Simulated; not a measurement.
`C#[C][Hf]([F])([F])[F]`, one more setting.

```yaml
crystal:
  periodic: [false, false, false]
  atoms:
    - {symbol: C, position_ang: [1.758694, -0.987964, 0.928344]}
    - {symbol: C, position_ang: [0.797469, -0.448370, 0.420446]}
    - {symbol: Hf, position_ang: [-0.922529, 0.518139, -0.487082]}
    - {symbol: F, position_ang: [-2.101723, -0.809404, -1.147128]}
    - {symbol: F, position_ang: [-0.333266, 1.621162, -1.909974]}
    - {symbol: F, position_ang: [-1.802780, 1.568999, 0.820333]}
    - {symbol: H, position_ang: [2.604135, -1.462582, 1.375072]}
basis:
  gaussian: {orbitals: def2-mTZVPP}
hamiltonian: {xc: {name: SVWN5}, pseudopotentials: {relativity: none}}
output: {forces: true}
```

```sh
$ dft run in.yaml --threads 4 --pin off --events-out ev --progress --plain --max-ram 10444MiB
```

Shortened log:

```
Functional definition: SVWN5
1210 factors; their error is unknown
mean field evaluation 1: about -11469.7546 eV, gradient 8.4e1 eV
mean field evaluation 2: about -11348.1576 eV, gradient 2.5e2 eV
mean field evaluation 4: about -11477.7852 eV, gradient 4.6e1 eV
mean field evaluation 8: about -11483.3303 eV, gradient 1.2e-1 eV
mean field evaluation 16: about -11483.3212 eV, gradient 1.6e-3 eV
mean field -11483.32121165 eV, -422.0042708534 hartree, gradient 3.2e-5 eV, S^2 0.000000; 0 other end points of the search recorded, 0 dependent functions left out
reference -11483.32124857 eV, -422.0042722104 hartree; 26, 26 occupied and 125, 125 virtual orbitals, 1210 factors
Total energy: -11483.32124857 eV, -422.0042722104 hartree
Atom 0 at     1.758694    -0.987964     0.928344 Å, force     0.197541    -0.110879     0.104344 eV/Å
Atom 1 at     0.797469    -0.448370     0.420446 Å, force    -0.650380     0.365386    -0.343377 eV/Å
Atom 2 at    -0.922529     0.518139    -0.487082 Å, force     0.094997    -0.053805     0.050042 eV/Å
Atom 3 at    -2.101723    -0.809404    -1.147128 Å, force     0.021378     0.006538     0.011643 eV/Å
Atom 4 at    -0.333266     1.621162    -1.909974 Å, force     0.005128    -0.016085     0.018689 eV/Å
Atom 5 at    -1.802780     1.568999     0.820333 Å, force     0.018516    -0.015512    -0.006514 eV/Å
Atom 6 at     2.604135    -1.462582     1.375072 Å, force     0.312820    -0.175643     0.165173 eV/Å
Dipole moment:     0.256638    -0.144121     0.135569 e Å
```

Hardware: 4 threads of an Arm Neoverse V1 on a shared host. Wall time 1.1 s, peak host memory 0.19 GiB.
